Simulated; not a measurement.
`[CH3][Al]([Cl])[BH]O` + CH₄ → `[CH3][Al]([CH3])[Cl]` + `BO`  (formal exchange of groups at the Al–B bond)

Calculated with an electronic-structure code (gas phase, PBE0-D4/def2-TZVP geometries, no zero-point term in ΔE). CCSD(T)/CBS is the MP2 limit (def2-TZVPP, def2-QZVPP) plus CCSD(T) − MP2 in def2-TZVPP, frozen cores. This one scheme is used for every species. DFT in def2-TZVPP. One conformer a species, not always the lowest.

`[CH3][Al]([Cl])[BH]O`:

Cartesian coordinates in Å:
```
C -1.707 0.974 0.266
Al 0.208 0.624 0.306
Cl 1.418 2.269 0.886
B 1.275 -1.190 -0.104
O 1.393 -1.591 -1.394
H -1.928 1.829 -0.382
H -2.288 0.119 -0.087
H -2.068 1.239 1.266
H 1.794 -1.874 0.749
H 1.902 -2.400 -1.505
```

CH₄:

```xyz
5

C     0.000    0.000    0.000
H     0.482    0.682   -0.700
H    -0.872    0.485    0.437
H     0.702   -0.266    0.790
H    -0.312   -0.901   -0.528
```

`[CH3][Al]([CH3])[Cl]`:

Z-matrix (Å, degrees):
```
C
Al 1 1.942
H 1 1.092 2 112.5
H 1 1.095 2 110.7 3 121.2
H 1 1.095 2 110.7 3 -121.1
C 2 1.942 1 125.8 3 -179.4
Cl 2 2.114 1 117.8 3 0.7
H 6 1.094 2 110.7 1 -121.1
H 6 1.095 2 110.7 1 121.1
H 6 1.093 2 112.6 1 0.0
```

`BO`:

Z-matrix (Å, degrees):
```
B
O 1 1.348
H 1 1.196 2 116.8
H 1 1.202 2 120.7 3 -180.0
H 2 0.961 1 113.5 3 180.0
```

```tsv
level	ΔE (kcal/mol)
ωB97M-V	-9.1
r2SCAN	-8.4
```

**Question.** What does CCSD(T)/CBS give? (Best estimate.)

**Answer.** The calculation gave: -8.2 kcal/mol. The listed levels differ from it by -0.9, -0.2 kcal/mol.

Largest T1 diagnostic among the species: 0.014.

From PBE to PBE0 (25 % exact exchange), in def2-TZVPP and without D4, ΔE moves by −0.8 kcal/mol.

CCSD(T)/CBS has its own doubt, a few kJ/mol and more with outer-core shells, so smaller differences from it don't rank the levels.

Wall times of runs on species here (5 to 10 atoms): PBE0-D4/def2-TZVPP single point (4 runs), 0.25 to 5 s each on 2 to 4 threads; wB97M-V/def2-TZVPP single point (4 runs), 0.9 to 18 s each on 2 to 4 threads; CCSD(T)/def2-QZVPP single point (2 runs), 4.8 to 37 s each on 2 threads; CCSD(T)/def2-TZVPP single point (4 runs), 0.55 s to 2 min each on 2 to 4 threads. The processor was Arm Neoverse V1 (where recorded). Some hosts were shared with other jobs. The program was a development build.
